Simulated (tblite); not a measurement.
Parent: `[CH3:1][O:2][CH2:3][SiH2:4][SH:5]` with C1–O2–C3–Si4 -177°, O2–C3–Si4–S5 -56°, C3–Si4–S5–H 31°, C2H8OSSi.

Structures optimised with GFN2-xTB, isolated species. One conformer each, not checked by frequencies here.

```csv
coordinate of the parent,value
C1–O2,1.403 Å
O2–C3,1.415 Å
C3–Si4,1.905 Å
Si4–S5,2.140 Å
C1–O2–C3,113.6°
O2–C3–Si4,105.1°
C3–Si4–S5,107.4°
```

Q: How does the shared frame change in `[CH3:1][CH2:2][S:3][SiH2:4][CH2:5][O:6][CH3:7]` with C1–C2–S3–Si4 80°, C2–S3–Si4–C5 174°, S3–Si4–C5–O6 -177°, Si4–C5–O6–C7 -179°, C4H12OSSi? Atoms pair as C1 = C7, O2 = O6, C3 = C5, Si4 = Si4, S5 = S3 (parent first).

A: 
```json
{"parent": "C1–O2", "relative": "C7–O6", "value in the relative": "1.404 Å", "change": "+0.001"}
{"parent": "O2–C3", "relative": "O6–C5", "value in the relative": "1.412 Å", "change": "-0.003"}
{"parent": "C3–Si4", "relative": "C5–Si4", "value in the relative": "1.894 Å", "change": "-0.011"}
{"parent": "Si4–S5", "relative": "Si4–S3", "value in the relative": "2.142 Å", "change": "+0.002"}
{"parent": "C1–O2–C3", "relative": "C7–O6–C5", "value in the relative": "113.2°", "change": "-0.4"}
{"parent": "O2–C3–Si4", "relative": "O6–C5–Si4", "value in the relative": "104.9°", "change": "-0.2"}
{"parent": "C3–Si4–S5", "relative": "C5–Si4–S3", "value in the relative": "106.4°", "change": "-1.0"}
```

Of the parent's bonds, C3–Si4 changes most (-0.011 Å). Bonds of the relative outside the shared frame: C1–C2 1.515, C2–S3 1.833 Å. Point group C1 → C1.

These are computed values.

Cost: of two timed runs behind this (GFN2-xTB geometry optimisation; inputs of 13 to 19 atoms), the shorter took 0.56 s of wall time and the longer 1.4 s, on one thread of Arm Neoverse N1 or Arm Neoverse V1. The hosts were shared with other jobs.
